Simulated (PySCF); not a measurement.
Coordinates in bohr (charge 0 multiplicity 1):
```
Th    0.0000    0.0000   -0.5330
S     0.0000    0.0000    4.0335
H     3.4206    0.0000   -2.6207
H    -3.4206    0.0000   -2.6207
```

Computed with B3LYP/[Th Stuttgart RSC 1997 with ECP60, S def2-SVP, H def2-SVP], scalar-relativistic core potentials, density fitting, no spin–orbit coupling, PySCF.

This geometry of H₂ThS is a stationary point at this level.

Problem. What is the point group?

Solution. C2v.

Problem. Is it a minimum?

Solution. No: it has 1 imaginary mode, at 345i cm⁻¹ (b1).

Problem. List the harmonic modes with their infrared intensities.

Solution. 
```csv
symmetry,ω (cm⁻¹),IR (km/mol),type
b1,345i,–,bend
b2,300,41.3,bend
a1,443,40.3,mixed
a1,535,172,bend
b2,1376,834,stretch
a1,1432,457,stretch
```

Problem. What are the dipole moment and the gap between the highest occupied and lowest empty levels?

Solution. 3.00 D and 3.01 eV.

Problem. Give the atomic charges and bond orders.

Solution. 
```csv
atom,Mulliken,Löwdin,polar tensor,Mayer order to Th1
Th1,0.50,-0.23,2.00,–
S2,-0.20,0.44,-0.92,2.58
"H3,4",-0.15,-0.10,-0.54,0.95
```

In C2v the vibrations span b1 + 2b2 + 3a1. Here b1 is antisymmetric to the molecular plane and b2 lies in it.

Stability towards spin polarisation was not tested. This need not be the most stable arrangement of these atoms. At this level a singlet minimum of Cs symmetry lies 38 kJ/mol below this structure. With an element this heavy the missing spin–orbit coupling can shift these numbers.

Of two timed runs behind this (inputs of 4 atoms), the shorter took 37 s of wall time and the longer 53 s, on 4 threads (processor not recorded).
